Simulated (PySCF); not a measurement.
## Basis-set dependence of population analyses: `C#[N+][BH2-]C#N`

C2H3BN2.
Atom-mapped SMILES: `[CH:1]#[N+:2][BH2-:3][C:4]#[N:5]` (hydrogens: H6 on C1; H7, H8 on B3)

PBE0 throughout (PySCF), one geometry, spherical d and f functions. Isolated species at its PBE0-D3(BJ)/def2-SVP geometry, gas phase. Atoms taken as equivalent share a column and are averaged.

Mulliken charges (e):

```csv
basis,functions,C1,N2,B3,C4,N5,H6,H7/H8
STO-3G,28,+0.140,-0.090,+0.065,-0.032,-0.237,+0.219,-0.032
6-31G,51,+0.054,-0.223,+0.121,+0.001,-0.315,+0.367,-0.002
pcSseg-0,51,+0.119,-0.367,+0.251,-0.089,-0.405,+0.383,+0.054
6-31G*,76,+0.081,-0.124,-0.075,+0.108,-0.353,+0.354,+0.005
cc-pVDZ,85,+0.126,+0.115,-0.104,-0.061,-0.184,+0.170,-0.032
def2-SVP,85,+0.024,+0.198,-0.116,-0.124,-0.106,+0.163,-0.020
aug-cc-pVDZ,142,-0.051,+0.266,-0.650,+0.096,-0.458,-0.032,+0.415
"6-311+G(2d,p)",153,-0.141,+0.162,+0.005,+0.059,-0.361,+0.239,+0.018
def2-TZVP,173,-0.077,+0.225,-0.216,-0.187,-0.074,+0.260,+0.035
cc-pVTZ,192,-0.006,+0.176,-0.182,-0.137,-0.127,+0.243,+0.017
IGLO-III,205,+0.301,-0.306,+0.209,-0.043,-0.344,+0.261,-0.039
```

IAO charges (e):

```
        basis  functions      C1      N2      B3      C4      N5      H6   H7/H8
       STO-3G         28  +0.097  +0.066  -0.229  -0.022  -0.190  +0.226  +0.026
        6-31G         51  +0.079  +0.071  -0.271  +0.037  -0.255  +0.260  +0.040
     pcSseg-0         51  +0.097  +0.073  -0.288  +0.043  -0.252  +0.250  +0.038
       6-31G*         76  +0.091  +0.067  -0.262  +0.040  -0.258  +0.254  +0.034
      cc-pVDZ         85  +0.083  +0.078  -0.279  +0.037  -0.249  +0.254  +0.038
     def2-SVP         85  +0.092  +0.081  -0.279  +0.039  -0.249  +0.247  +0.035
  aug-cc-pVDZ        142  +0.082  +0.078  -0.278  +0.049  -0.268  +0.258  +0.040
6-311+G(2d,p)        153  +0.085  +0.074  -0.278  +0.049  -0.269  +0.258  +0.040
    def2-TZVP        173  +0.085  +0.074  -0.276  +0.047  -0.267  +0.258  +0.039
      cc-pVTZ        192  +0.084  +0.074  -0.277  +0.045  -0.263  +0.259  +0.039
     IGLO-III        205  +0.085  +0.074  -0.277  +0.049  -0.269  +0.259  +0.040
```

Hirshfeld charges (e):

| basis | functions | C1 | N2 | B3 | C4 | N5 | H6 | H7/H8 |
| --- | --- | --- | --- | --- | --- | --- | --- | --- |
| STO-3G | 28 | +0.150 | +0.063 | +0.029 | -0.043 | -0.209 | +0.149 | -0.069 |
| 6-31G | 51 | +0.160 | +0.053 | -0.001 | -0.021 | -0.251 | +0.172 | -0.056 |
| pcSseg-0 | 51 | +0.175 | +0.067 | -0.014 | -0.025 | -0.241 | +0.166 | -0.064 |
| 6-31G* | 76 | +0.166 | +0.046 | -0.001 | -0.013 | -0.258 | +0.173 | -0.057 |
| cc-pVDZ | 85 | +0.171 | +0.054 | -0.007 | -0.023 | -0.242 | +0.167 | -0.060 |
| def2-SVP | 85 | +0.177 | +0.055 | -0.014 | -0.016 | -0.248 | +0.165 | -0.060 |
| aug-cc-pVDZ | 142 | +0.177 | +0.026 | +0.002 | -0.015 | -0.259 | +0.172 | -0.051 |
| 6-311+G(2d,p) | 153 | +0.181 | +0.022 | +0.007 | -0.016 | -0.260 | +0.171 | -0.052 |
| def2-TZVP | 173 | +0.179 | +0.029 | 0.000 | -0.015 | -0.259 | +0.171 | -0.053 |
| cc-pVTZ | 192 | +0.178 | +0.035 | -0.002 | -0.016 | -0.255 | +0.171 | -0.055 |
| IGLO-III | 205 | +0.178 | +0.026 | 0.000 | -0.015 | -0.260 | +0.172 | -0.051 |

Task: Which scheme is steadiest as the basis changes?

Result: Largest range over the bases for any column: Hirshfeld 0.05 e, IAO 0.08 e, Mulliken 0.90 e. Hirshfeld charges move least and Mulliken charges most, counted in e. Without the minimal STO-3G basis the ranges are Hirshfeld 0.05, IAO 0.03, Mulliken 0.90 e.

Task: How much do the charges still move between the two largest bases, cc-pVTZ and IGLO-III?

Result: At most, over all atoms: Mulliken 0.483 e, IAO 0.006 e, Hirshfeld 0.009 e.

Task: What do the same runs give for the total energy, the frontier levels and the dipole moment?

Result: 
```
        basis  energy (Eh)  HOMO (eV)  LUMO (eV)  μ (D)
       STO-3G    -209.3736      -6.28       0.43   7.62
        6-31G    -211.9972      -8.07      -1.65   8.41
     pcSseg-0    -211.5878      -8.29      -1.93   8.56
       6-31G*    -212.0610      -7.96      -1.58   8.34
      cc-pVDZ    -212.0788      -8.02      -1.68   8.18
     def2-SVP    -211.9063      -8.09      -1.79   8.26
  aug-cc-pVDZ    -212.0899      -8.23      -2.01   8.40
6-311+G(2d,p)    -212.1256      -8.26      -2.02   8.46
    def2-TZVP    -212.1441      -8.22      -1.94   8.42
      cc-pVTZ    -212.1374      -8.18      -1.89   8.36
     IGLO-III    -212.1469      -8.25      -2.01   8.44
```

The dipole is fixed by the density alone, so its range of 0.94 D shows that the density itself changes with the basis, not only its division among atoms.

Run times: 11 timed runs behind this (inputs of 8 atoms) needed 1.8 to 15 s of wall time each (median 5.3 s), on one thread of Arm Neoverse V1. Of these: PBE0/STO-3G NMR shielding, 1.8 s; PBE0/6-31G NMR shielding, 3.4 s; PBE0/def2-SVP NMR shielding, 4.8 s; PBE0/aug-cc-pVDZ NMR shielding, 9.7 s; PBE0/def2-TZVP NMR shielding, 12 s; PBE0/IGLO-III NMR shielding, 15 s. The times give a sense of scale, and aren't a controlled comparison. The hosts were shared with other jobs, which can slow a run.
